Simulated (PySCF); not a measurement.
**C2H6GeO2**

The system: C2H6GeO2, a carbene (divalent C1, bonded to 2 O); neutral, singlet. The structure, one conformer, was relaxed in the gas phase by PBE0-D3(BJ)/def2-SVP. No frequency run checks that it is a minimum.

SMILES: CO[C][O][GeH3]

```xyz
11

C    -0.017   -0.073    1.405
O    -1.295   -0.029    1.227
Ge   -2.068    0.080   -0.470
O     0.572   -0.022    0.213
C     1.988   -0.063    0.187
H    -1.713   -1.172   -1.280
H    -1.629    1.379   -1.156
H    -3.553    0.111   -0.092
H     2.372   -0.113    1.215
H     2.359    0.842   -0.314
H     2.308   -0.949   -0.380
```
Atoms count from 1 in this order.

Shieldings: GIAO PBE0/pcSseg-1. Shifts are against computed references at the same level: C TMS (σ 184.4 ppm), H TMS (σ 31.27 ppm).

Question: Give the isotropic shieldings and shifts of the distinct atoms.

Answer: 
```json
{"atoms": "C1", "bonded to": "2 O", "σ (ppm)": "-117.8", "δ (ppm)": "302.2"}
{"atoms": "O2", "bonded to": "1 C + 1 Ge", "σ (ppm)": "62.9", "δ (ppm)": "-"}
{"atoms": "Ge3", "bonded to": "1 O + 3 H", "σ (ppm)": "1467.4", "δ (ppm)": "-"}
{"atoms": "O4", "bonded to": "2 C", "σ (ppm)": "31.1", "δ (ppm)": "-"}
{"atoms": "C5", "bonded to": "1 O + 3 H", "σ (ppm)": "125.9", "δ (ppm)": "58.5"}
{"atoms": "H6 H7 H8", "bonded to": "1 Ge", "σ (ppm)": "26.24", "δ (ppm)": "5.03"}
{"atoms": "H9 H10 H11", "bonded to": "1 C", "σ (ppm)": "26.90", "δ (ppm)": "4.37"}
```

Values are those of this one static structure, with the three H of a rotating XH3 group averaged; atoms that internal rotation interchanges would show their mean in an NMR spectrum.

Question: By B3LYP/def2-SVPD (TDDFT singlets, Tamm-Dancoff triplets, ionisation by delta-SCF), where does absorption start, and what does vertical ionisation take?

Answer: The lowest singlet lies at 4.71 eV (f 0.017), the strongest of the first 6 at 5.21 eV (f 0.187), the lowest triplet at 2.96 eV; vertical ionisation takes 8.69 eV.

Shieldings and excitations lack spin-orbit coupling, which matters at and next to atoms heavier than Zn.

The 2 runs behind this took 51 s in all, one thread each of Arm Neoverse V2 on a shared host, launched as `OMP_NUM_THREADS=1 python cluster_run.py task.json out`.
